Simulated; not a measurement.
`BN1B[SiH2]1` + `CC` → `BC` + `CN1B[SiH2]1`  (formal exchange of groups at a B–N bond)

Calculated with an electronic-structure code (gas phase, PBE0-D4/def2-TZVP geometries, no zero-point term in ΔE). CCSD(T)/CBS adds triple-zeta CCSD(T) − MP2 to the extrapolated MP2 energy (def2 sets, frozen cores). This one scheme is used for every species. Functionals use def2-TZVPP.

`BN1B[SiH2]1`:

```xyz
9

B     0.861   -0.873   -1.059
N     0.211   -0.054   -0.094
B     0.573    0.917    0.854
Si   -1.294    0.462    0.707
H     0.219   -1.627   -1.730
H     2.050   -0.787   -1.179
H     1.600    1.410    1.189
H    -2.256    1.152   -0.186
H    -1.962   -0.601    1.496
```

`CC`:

Z-matrix (Å, degrees):
```
C
C 1 1.519
H 1 1.093 2 111.4
H 1 1.093 2 111.4 3 120.0
H 1 1.093 2 111.4 3 -120.0
H 2 1.093 1 111.4 3 180.0
H 2 1.093 1 111.4 3 -60.0
H 2 1.093 1 111.4 3 60.0
```

`BC`:

Z-matrix (Å, degrees):
```
C
B 1 1.548
H 1 1.091 2 115.2
H 1 1.105 2 103.3 3 -114.8
H 1 1.091 2 115.2 3 130.4
H 2 1.199 1 120.9 3 -157.0
H 2 1.199 1 120.9 3 26.7
```

`CN1B[SiH2]1`:

```xyz
10

C     0.342    1.282   -0.592
N     0.164   -0.009    0.016
B     0.925   -1.019    0.554
Si   -0.986   -1.239    0.526
H    -0.173    2.052   -0.011
H    -0.076    1.290   -1.602
H     1.403    1.536   -0.648
H     2.085   -1.213    0.727
H    -1.917   -0.816    1.606
H    -1.766   -1.863   -0.576
```

| level | ΔE (kJ/mol) |
| --- | --- |
| CAM-B3LYP | 102.3 |
| LC-ωPBE | 97.0 |

Task: What does CCSD(T)/CBS give? (Estimate.)

Result: the program gave: +102.3 kJ/mol. The listed levels differ from it by 0.0, -5.3 kJ/mol.

Largest T1 diagnostic among the species: 0.014.

From BLYP to BHLYP (50 % exact exchange), in def2-TZVPP and without D4, ΔE moves by +7.9 kJ/mol. In def2-TZVPP, CCSD(T) changes the Hartree–Fock value by −11.5 kJ/mol (the triples alone add −1.3 kJ/mol) and MP2 changes it by −9.9 kJ/mol.

CCSD(T)/CBS has its own doubt, a few kJ/mol and more with outer-core shells, so smaller differences from it don't rank the levels.

Wall-clock times of runs on species here (7 to 10 atoms): PBE0-D4/def2-TZVPP single point (4 runs), 0.65 to 3.3 s each; LC-wPBE/def2-TZVPP single point (3 runs), 1.5 to 3.1 s each; PBE0-D4/def2-TZVP relaxation (4 runs), 2.7 to 39 s each; CCSD(T)/def2-TZVPP single point (4 runs), 6 to 62 s each; PBE0-D4/def2-TZVP vibrational analysis (4 runs), 20 s to 1.9 min each. They ran on 2 threads of Arm Neoverse V2 (where recorded). Some hosts were shared, so the times are rough. The program was a development build.
